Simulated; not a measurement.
Reactions of `BCBCl`.

Program: an electronic-structure code. Geometries: PBE0-D4/def2-TZVP. ΔE: electronic, gas phase. CBS: MP2 limit from def2 TZ/QZ plus the TZ coupled-cluster correction, frozen cores. This one scheme is used for every species. For Ge outer-core shells are correlated without core-valence functions, which leaves a few kJ/mol of doubt a bond. Scalar relativity is left out up to krypton. One conformer a species, not always the lowest. Close contacts that the SMILES don't draw, and that count in the energies: H···Al 1.99 Å in `B[NH][AlH][Cl]`.

**Question.** Order these by ΔE at CCSD(T)/CBS, lowest first. (An estimate is asked.)
A. `BCBCl` + H₂ → `BCl` + `BC`
B. `BCBCl` + `[NH2][AlH][Cl]` → `B[NH][AlH][Cl]` + `CBCl`
C. `BCBCl` + `N[SiH3]` → `[SiH3]NCBCl` + BH₃
D. `BCBCl` + `C=CF` → `C=C(F)BCl` + `BC`
E. `BCBCl` + `[CH3][GeH2][SH]` → `SBCl` + `B[CH2][GeH2][CH3]`

**Answer.** B (-25.4 kcal/mol), E (-5.1 kcal/mol), D (-0.5 kcal/mol), A (+1.4 kcal/mol), C (+27.7 kcal/mol).

Largest T1 diagnostic: 0.013, for `SBCl`.

Wall-clock times of runs on species here: PBE0-D4/def2-TZVP vibrational analysis (13 runs), 0.15 s to 2 min each. They ran on 2 to 4 threads of various AMD EPYC, Arm Neoverse and Intel Xeon processors (where recorded). Some shared hosts; development build.
